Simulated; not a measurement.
Gas-phase electronic energies from the program, PBE0-D4/def2-TZVP geometries. CCSD(T)/CBS is the MP2 limit (def2-TZVPP, def2-QZVPP) plus CCSD(T) − MP2 in def2-TZVPP, frozen cores. This one scheme is used for every species. DFT in def2-TZVPP. B3LYP here is the variant with VWN-RPA as its local correlation; programs differ in this. Each species was taken in one conformer, which may not be the lowest.

Reaction (cleavage of the Si–B bond): `O=C[SiH2]BO` + NH₃ → `N[SiH2]C=O` + `BO`

```tsv
level	ΔE (kcal/mol)	difference from CCSD(T)/CBS
PBE-D4	-7.6	4.3
PBE0-D4	-9.6	2.3
B3LYP-D4	-12.0	-0.1
ωB97M-V	-12.8	-0.9
PBE	-8.0	3.9
r2SCAN	-11.1	0.8
PBE0	-10.0	1.9
HF/def2-TZVPP	-18.7	-6.8
MP2/def2-TZVPP	-13.5	-1.6
SCS-MP2/def2-TZVPP	-14.3	-2.4
CCSD/def2-TZVPP	-12.7	-0.8
CCSD(T)/def2-TZVPP	-11.5	0.4
HF/def2-QZVPP	-19.1	-7.2
MP2/def2-QZVPP	-13.9	-2.0
HF/CBS(def2)	-19.1	-7.2
MP2/CBS(def2)	-13.9	-2.0
CCSD(T)/CBS	-11.9	0
```

Largest T1 diagnostic among the species: 0.017.

In def2-TZVPP, CCSD(T) changes the Hartree–Fock value by +7.2 kcal/mol (the triples alone add +1.2 kcal/mol) and MP2 changes it by +5.2 kcal/mol. From PBE to PBE0 (25 % exact exchange), in def2-TZVPP and without D4, ΔE moves by −2.0 kcal/mol.

CCSD(T)/CBS has its own doubt, a few kJ/mol and more with outer-core shells, so smaller differences from it don't rank the levels.

Wall times of runs on species here (4 to 10 atoms): PBE0-D4/def2-TZVPP single point (4 runs), 0.46 to 2.8 s each; CCSD(T)/def2-TZVPP single point (4 runs), 1.6 s to 1.7 min each. They ran on 2 to 4 threads of AMD EPYC 7R13 or Arm Neoverse V1 (where recorded). Some hosts were shared, and the program was a development build.
